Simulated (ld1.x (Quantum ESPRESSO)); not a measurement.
Pseudopotential generation for manganese (Mn): RRKJ, LDA (PZ), scalar-relativistic.

```
Element                 : Mn
Generator               : ld1.x (Quantum ESPRESSO) 7.5
Type                    : norm-conserving RRKJ (Kleinman–Bylander form)
Functional              : LDA (PZ)
Relativity              : scalar-relativistic
Frozen core             : [Ne]
Valence charge          : 15
Reference configuration : 3s2 3p6 3d5 4s0.5 4p0 (charge +1.5)
Partial waves           : 3s (bound): rc 1.30 bohr; 3p (bound): rc 1.50 bohr; 3d (bound): rc 1.35 bohr
Local potential         : all-electron potential smoothed inside 1.45 bohr (lloc = -1)
Core correction         : none
```

Occupied shells without a wave of their own: 4s. They enter only through the test configuration that unscreens the potential.

All-electron outer shells of the reference configuration (LDA (PZ), scalar-relativistic, ld1.x):

| shell | level (eV) | outermost node (bohr) | outermost maximum (bohr) |
| --- | --- | --- | --- |
| 2p | -642.60 | – | 0.19 |
| 3s | -98.37 | 0.34 | 0.74 |
| 3p | -67.46 | 0.31 | 0.75 |
| 3d | -19.79 | – | 0.75 |
| 4s | -15.88 | 1.05 | 2.30 |
| 4p | -10.67 | 1.14 | 2.77 |

(1) Does this generation succeed?

Answers

(1) No. ld1.x (Quantum ESPRESSO) 7.5 stopped with "run_pseudo: Errors in PS-KS equation": the pseudo-atom solver did not find the valence states with the expected number of nodes, which is the usual sign of a ghost state. Before that it printed "Warning: n=2, l=0 expected 1 nodes, found 2".

Timing: the run behind this lasted 0.44 s of wall time on one thread (processor not recorded).
